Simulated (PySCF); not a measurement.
Job file and geometry (Å, from PBE0-D3(BJ)/def2-TZVP) of an NMR shielding run on `InChI=1S/3FH.O.V/h3*1H;;/q;;;;+3/p-3`, GIAO B97-2/pcSseg-2 NMR shielding, non-relativistic, gas phase in PySCF; density fitting, a coarse starting grid and PySCF grid level 2 are the driver's defaults:

```
$ OMP_NUM_THREADS=2 python probes_run.py task.json out

{"job": {"kind": "nmr", "xc": "B97-2", "basis": "pcSseg-2", "pop": false}, "charge": 0, "multiplicity": 1}
O      0.171799    -0.237694     1.525412
V      0.009201    -0.008998     0.010077
F     -0.601612     1.570633    -0.239386
F      1.541495    -0.186136    -0.731765
F     -1.087443    -1.171688    -0.602222
```

Task: Write the output of this run.

Result: 
```
coarse grid: 28640 points
cycle   1  E = -1318.7369709197  dE =  2.630e-01  |g| = 1.641e+00  |ddm| = 2.262e+00
cycle   2  E = -1304.8310312737  dE =  1.391e+01  |g| = 1.019e+01  |ddm| = 2.712e+00
cycle   3  E = -1318.8457606464  dE = -1.401e+01  |g| = 1.509e+00  |ddm| = 2.186e+00
cycle   4  E = -1319.1113099491  dE = -2.655e-01  |g| = 5.374e-01  |ddm| = 3.580e-01
cycle   5  E = -1319.1467364819  dE = -3.543e-02  |g| = 2.318e-01  |ddm| = 1.231e-01
cycle   6  E = -1319.1498712016  dE = -3.135e-03  |g| = 1.558e-01  |ddm| = 5.679e-02
cycle   7  E = -1319.1538550184  dE = -3.984e-03  |g| = 5.208e-03  |ddm| = 4.877e-02
cycle   8  E = -1319.1538580404  dE = -3.022e-06  |g| = 2.701e-03  |ddm| = 2.108e-03
final grid: 59312 points
cycle   9  E = -1319.1538431990  dE =  2.277e-05  |g| = 1.278e-02  |ddm| = 4.503e-03
cycle  10  E = -1319.1532697111  dE =  5.735e-04  |g| = 6.321e-02  |ddm| = 2.111e-02
cycle  11  E = -1319.1538674614  dE = -5.978e-04  |g| = 1.362e-03  |ddm| = 1.750e-02
cycle  12  E = -1319.1538677404  dE = -2.790e-07  |g| = 3.228e-04  |ddm| = 5.496e-04
cycle  13  E = -1319.1538677570  dE = -1.658e-08  |g| = 6.806e-05  |ddm| = 1.283e-04
cycle  14  E = -1319.1538677575  dE = -5.266e-10  |g| = 3.571e-05  |ddm| = 3.170e-05
cycle  15  E = -1319.1538677577  dE = -2.101e-10  |g| = 5.710e-06  |ddm| = 1.280e-05
converged SCF energy = -1319.1538677577

GIAO shielding tensors (ppm)
atom      isotropic    diamagn.    paramagn.     s11        s22        s33       span
  0 O    -1059.852     396.784   -1456.636  -1619.432  -1615.685     55.561   1674.993
  1 V    -1285.615    1708.621   -2994.236  -1545.517  -1544.896   -766.432    779.085
  2 F     -157.346     472.550    -629.896   -659.930     13.004    174.887    834.817
  3 F     -157.578     472.538    -630.116   -660.734     13.271    174.729    835.462
  4 F     -157.327     472.540    -629.867   -659.630     12.857    174.792    834.421
```

Task: Turn these shieldings into chemical shifts. Scale: H2O for 17O (σ = 327.66 ppm); 19F (σ = 175.98 ppm) against CFCl3 (reference shieldings calculated alike).

Result: Averaging equivalent atoms: O 0: 1387.5; F 2/3/4: 333.4 ppm. No reference was computed at this level for V. Unscaled 19F shifts against computed CFCl3 carry errors that often reach 10 to 50 ppm. Unscaled 17O shifts of doubly bonded oxygen tend to come out too high, by tens of ppm or more. Experimental scales use liquid or dissolved standards, which lie at an offset from isolated H2O (liquid H2O: subtract about 36 ppm).

Size and cost of the density-fitted run: 217 basis functions, 68 s wall time (94 s CPU) on 2 threads of an Intel Xeon, shared host; peak memory 1.3 GiB.
